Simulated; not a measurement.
Ideal-gas functions of BrH3OSSi, SMILES `O[SiH](S)Br` at 500 K and 1 bar, from a frequency run at PBE0-D4/def2-TZVP.

Molar mass 159.08 g/mol, point group C1 (symmetry number 1), electronic degeneracy 1, moments of inertia 120.539, 335.672, 429.849 u Å². Harmonic wavenumbers (cm⁻¹, unscaled): 122, 165, 191, 261, 328, 413, 534, 723, 777, 805, 875, 945, 2288, 2720, 3906.

Use S(trans) = R[1.5 ln M + 2.5 ln T − 1.1517]; rotational temperatures θ = 24.2544 K / I; S(rot) = R[ln(√π/σ · √(T³/θAθBθC)) + 1.5]; for each mode x = 1.438777 ν̃/T, S = R[x/(eˣ − 1) − ln(1 − e⁻ˣ)] and H = RT x/(eˣ − 1); 1 cm⁻¹ = 0.0119627 kJ/mol; R = 8.31446 J/(mol·K).

Question: By hand: the entropy, in J/(mol·K).

Answer: Translation 182.8. Rotation: θ = 0.2012, 0.0723, 0.0564 K, giving 124.3. Vibration, mode by mode: 17.06, 14.59, 13.39, 10.89, 9.10, 7.35, 5.52, 3.58, 3.17, 2.97, 2.54, 2.16, 0.09, 0.03, 0.00, in all 92.4. Electronic 0.0. Sum 399.5 J/(mol·K).

Question: By hand: H − E and G − E in kJ/mol, counted from the electronic energy.

Answer: Zero-point energy ½ × 15053 × 0.0119627 = 90.0; thermal vibration 24.2; translation, rotation and pV give 4 RT = 16.6. H − E = 130.8 kJ/mol, and G − E = 130.8 − 500 × 399.5/1000 = -68.9 kJ/mol.

Vibration gives 23 % of the entropy, 17.1 J/(mol·K) of it from the mode under 150 cm⁻¹: soft modes count most, and the harmonic formula is weakest for them. The sum counts one conformer and one mirror image; others add a mixing term.

Wall-clock times of runs on this molecule (7 atoms): PBE0-D4/def2-TZVP relaxation, 23 s; PBE0-D4/def2-TZVP vibrational analysis, 74 s. They ran on 4 threads of Arm Neoverse V2. The hosts were shared with other jobs. The program was a development build.
